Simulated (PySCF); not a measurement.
Order these species by their calculated properties.

Species are written as SMILES; each is one conformer at its optimised geometry, gas phase, non-relativistic unless stated; the electronic structure was computed with PySCF and density fitting.

Dipoles, sizes and rotational constants follow the conformer. The torsions of the flexible species, by atom-mapped SMILES:
- `[F:1][C@@H:2]([Cl:3])[SiH2:4][CH2:5][CH2:6][C:7]([F:8])([F:9])[F:10]`: F1–C2–Si4–C5 -59°, C2–Si4–C5–C6 -162°, Si4–C5–C6–C7 -53°, C5–C6–C7–F8 71°
- `[CH3:1][CH:2]([CH3:3])[NH:4][Si@@H:5]([CH3:6])[CH2:7][SiH3:8]`: C1–C2–N4–Si5 153°, C2–N4–Si5–C6 -174°, N4–Si5–C7–Si8 -52°
- `[CH3:1][NH:2][C@@:3]([CH3:4])([CH2:5][SiH3:6])[SiH2:7][CH3:8]`: C1–N2–C3–C4 -48°, N2–C3–C5–Si6 -173°, N2–C3–Si7–C8 58°
- `[CH2:1]=[CH:2][C@H:3]([CH3:4])[NH:5][SiH2:6][NH:7]`: C1–C2–C3–C4 -113°, C2–C3–N5–Si6 73°, C3–N5–Si6–N7 -43°, H–N7–Si6–N5 120°
- `[CH3:1][N:2][SiH2:3][SiH2:4][CH2:5][O:6][CH3:7]`: C1–N2–Si3–Si4 -88°, N2–Si3–Si4–C5 -71°, Si3–Si4–C5–O6 -178°, Si4–C5–O6–C7 180°
- `[N:1]#[C:2][CH2:3][SiH2:4][Cl:5]`: C2–C3–Si4–Cl5 -65°
- `[CH3:1][CH2:2][C@@H:3]([C:4]#[N:5])[Si@@H:6]([NH2:7])[NH:8][CH3:9]`: C1–C2–C3–C4 62°, C2–C3–Si6–N7 -67°, C3–Si6–N8–C9 173°, H–N7–Si6–C3 -45°, H–N7–Si6–C3 175°

The conformers of `CC(=C(F)F)[SiH]1SCCS1` and `CCCNC[Si@H](N)C#N` aren't listed.

(1) Rank by HOMO energy, lowest first (PBE0/pcSseg-1 at GFN2-xTB geometries).
A. `[SiH2]([C@@](NC)(C[SiH3])C)C`
B. `CC(=C(F)F)[SiH]1SCCS1`
C. `F[C@@H](Cl)[SiH2]CCC(F)(F)F`
D. `CC(C)N[Si@@H](C)C[SiH3]`

(2) Rank by smallest rotational constant, highest first (GFN2-xTB).
A. `[SiH2]([SiH2]COC)[N]C` [radical]
B. `C=C[C@H](C)N[SiH2][NH]` [radical]
C. `N#CC[SiH2]Cl`
D. `F[C@@H](Cl)[SiH2]CCC(F)(F)F`
E. `CC(C)N[Si@@H](C)C[SiH3]`

(3) By how much do the two ends of that ranking differ?

(4) Rank by HOMO–LUMO gap, lowest first (PBE0/pcSseg-1 at GFN2-xTB geometries).
A. `F[C@@H](Cl)[SiH2]CCC(F)(F)F`
B. `CCCNC[Si@H](N)C#N`
C. `C(C)(C)N[Si@H](C[SiH3])C`
D. `CC[C@@H](C#N)[Si@@H](N)NC`
E. `C1CS[SiH](C(C)=C(F)F)S1`

(5) By how much do the two ends of that ranking differ?

Results:

(1) C (-8.27 eV), B (-7.10 eV), D (-6.62 eV), A (-6.24 eV).

(2) C (1.512 GHz), B (1.273 GHz), E (0.693 GHz), A (0.630 GHz), D (0.387 GHz).

(3) By 1.125 GHz, between `N#CC[SiH2]Cl` and `F[C@@H](Cl)[SiH2]CCC(F)(F)F`.

(4) B (6.39 eV), E (6.62 eV), C (7.52 eV), D (7.66 eV), A (8.52 eV).

(5) By 2.13 eV, between `F[C@@H](Cl)[SiH2]CCC(F)(F)F` and `CCCNC[Si@H](N)C#N`.

Timing: 9 timed runs behind this (inputs of 9 to 25 atoms) needed 36 s to 2.8 min of wall time each (median 98 s), on one thread of various Arm Neoverse and Intel Xeon processors. The hosts were shared with other jobs, which can slow a run.
